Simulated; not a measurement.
Family: cubic cages (RGeO1.5)8. All species are isolated molecules in the gas phase. Each species was relaxed from one start; no search for lower structures was made at this level. Multiplicities of some members were assumed. All members: neutral, multiplicity 1. Level: PBE0-D3(BJ)/def2-SVP // PBE-D3(BJ)/def2-SVP.  The removal energy is E(N − 1 electrons) − E(N electrons) at the parent's geometry; ε(HOMO) is measured against the vacuum level.

| species | −ε(HOMO) (eV) | vertical ionisation energy (Delta-SCF) (eV) |
|---|---|---|
| (NH2GeO1.5)8 cube | 7.61 | 8.74 |
| (C2H5GeO1.5)8 cube | 8.02 | 9.02 |
| (SiH3GeO1.5)8 cube | 8.04 | withheld |
| (CH3GeO1.5)8 cube | 8.10 | 9.29 |
| (HGeO1.5)8 cube | 8.73 | 10.06 |
| (OHGeO1.5)8 cube | 9.31 | 10.56 |
| (FGeO1.5)8 cube | 10.71 | 12.10 |

Question: Fit vertical ionisation energy (Delta-SCF) = a + b·x to the 6 complete rows by least squares, with x = −ε(HOMO) in eV. Give a, b and the rms residual, and predict the withheld value.

Answer: Means of the 6 rows: x̄ = 8.7467, ȳ = 9.9617 eV. Σ(x − x̄)² = 6.4105 and Σ(x − x̄)(y − ȳ) = 7.0409, so b = 1.098 and a = ȳ − b·x̄ = 0.358 eV. The rms residual is 0.079 eV. At x = 8.04 the line gives 9.19 eV. The run for (SiH3GeO1.5)8 cube gave 9.01 eV, so the line is off by 0.18 eV, more than twice the rms residual.

Codes: unnamed code.
